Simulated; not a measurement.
Results at the PBE0-D4/def2-TZVP geometry: HOMO energy (ωB97M-V/def2-TZVPP) -8.94 eV; HOMO energy (PBE/def2-TZVPP) -5.56 eV; HOMO–LUMO gap (PBE0/def2-TZVPP) 4.92 eV.

Question: Which molecule gave them?
A. `C[B-]1(F)OC(C(F)(F)F)=CC(C(F)(F)F)=[O+]1`
B. `[Cl][Mg-]1[O]C=CC=[O+]1`
C. `CC1=CC(C(F)(F)F)=[O+][In-]([CH3])([CH3])[O]1`
D. `CC1=CC(C)=[O+][B-](C)(C)O1`

Answer: D. The others give `CC1=CC(C(F)(F)F)=[O+][In-]([CH3])([CH3])[O]1`: -9.18, -5.98, 5.13; `C[B-]1(F)OC(C(F)(F)F)=CC(C(F)(F)F)=[O+]1`: -10.94, -7.51, 5.16; `[Cl][Mg-]1[O]C=CC=[O+]1`: -9.83, -6.65, 5.44.

Wall-clock time of a run on species here: PBE0-D4/def2-TZVP vibrational analysis, 4.7 min. It ran on 4 threads of Arm Neoverse V1. Shared host; development build.
